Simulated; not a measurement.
Program: an electronic-structure code. Geometries: PBE0-D4/def2-TZVP. ΔE: electronic, gas phase. CBS: MP2 limit from def2 TZ/QZ plus the TZ coupled-cluster correction, frozen cores. This one scheme is used for every species.

`C[SiH](F)[SiH3]` + H₂ → `F[SiH2][SiH3]` + CH₄  (hydrogenolysis of the Si–C bond)

| species | CCSD(T)/CBS(def2) energy (Eh) |
| --- | --- |
| `C[SiH](F)[SiH3]` | -720.28056 |
| H₂ | -1.17544 |
| `F[SiH2][SiH3]` | -681.00067 |
| CH₄ | -40.46206 |

Work out ΔE.

ΔE = (-681.00067) + (-40.46206) − (-720.28056) − (-1.17544) = -0.00673 Eh = -17.7 kJ/mol.

Largest T1 diagnostic among the species: 0.012.

At CCSD(T), def2-SVP lies −13.2 kJ/mol from the extrapolated value and def2-TZVPP −2.5 kJ/mol. Leaving LDA and LC-ωPBE aside and taking each functional with its dispersion term where it has one, the values, not all of them listed here, spread over 13.4 kJ/mol, from B2PLYP to revPBE-D4. LDA lies +7.1 kJ/mol from PBE without D4. The D4 term adds +8.8 kJ/mol with B3LYP and +4.9 kJ/mol with PBE0; it sums over pairs of atoms, weighted by their polarisabilities, and B3LYP, whose exchange is more repulsive, gets the larger term.

B3LYP here is the variant with VWN-RPA as its local correlation; programs differ in this.

Wall-clock times of runs on species here (2 to 11 atoms): CCSD(T)/def2-SVP single point (4 runs), 0.1 to 2.3 s each; PBE0-D4/def2-TZVP vibrational analysis (4 runs), 0.15 s to 1.7 min each. They ran on 2 to 4 threads of Intel Xeon Platinum 8488C (where recorded). Some hosts were shared, so the times are rough. The program was a development build.
